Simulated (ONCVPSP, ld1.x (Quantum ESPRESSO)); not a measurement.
## Hardness and transferability of assorted potentials

Generated with ld1.x 7.5 (TM, RRKJ, ultrasoft, PAW), atompaw 4.2 or ONCVPSP 4.0.1. The cutoff is in Ry: for ld1.x and atompaw files where the sum of valence levels is converged to 10 mRy in a Bessel basis, for ONCV files where the hardest occupied wave has 1 mHa per electron of residual kinetic energy. The error is the largest all-electron minus pseudo excitation energy over each file’s own test configurations (ionisations up to +4, promotions, holes and added fractions of an electron), all of which were solved. The labels leave out finer settings (local radius, basis sizes, second energies), which also bear on the numbers. Spin-polarised tests are not counted. The rows are a selection from randomly drawn settings: files with unsolved tests, undetermined cutoffs or missed reference levels are left out.

A true bound ghost makes a file unfit for plane-wave use even where its test errors are small: the radial tests pick states by their node count and pass the ghost by.

```csv
element,potential,cutoff (Ry),largest error (meV),bound ghosts
Li,"ONCV, PBE, scalar-relativistic, rc 1.20/1.10 (sp), local smoothed, core correction no, reference 1s2 2s1, qcut 9.3/6.4, projectors 2/2",67,+1108,none
O,"TM, PBEsol, scalar-relativistic, rc 0.72/1.48 (sp), local s, core correction yes, reference 2s2 2p3.5",90,+1916,none
Nb,"TM, PBE, scalar-relativistic, rc 1.45/1.65/1.90 (spd), local smoothed, core correction no, reference 4s2 4p6 4d2 5s0 5p0",70,+1822,none
Mo,"RRKJ, PBE, scalar-relativistic, rc 2.35/3.65/2.50 (spd), local s, core correction yes, reference 4d4 5s2 5p0",25,-732,none
Pd,"TM, PBE, scalar-relativistic, rc 2.05/2.40/2.00 (spd), local s, core correction yes, reference 4d8.5 5s0 5p0",50,-1479,none
Os,"ONCV, PBE, scalar-relativistic, rc 1.65/1.35/1.90/0.70 (spdf), local smoothed, core correction no, reference 4f14 5s2 5p6 5d6 6s1, qcut 8.3/6.4/8.4/25.8, projectors 2/2/2/2",586,-11,"s, p"
U,"ONCV, LDA (Perdew-Wang 92), scalar-relativistic, rc 1.95/1.70/3.05/1.90 (spdf), local smoothed, core correction no, reference 5f2.5 6s2 6p6 6d1.5 7s2, qcut 5.3/4/3.6/10.1, projectors 3/2/2/2",112,-72,s
```

**Question.** Fill in the row for Br: TM, Wu–Cohen, scalar-relativistic, rc 1.45/1.75 (sp), local smoothed, core correction no, reference 4s2 4p5.

**Answer.** cutoff 45 Ry, largest error +46 meV, bound ghosts: none.

Time and hardware: 8 timed runs behind this took 1.9 to 6.8 s of wall time each (median 2.3 s), on one thread (processor not recorded).
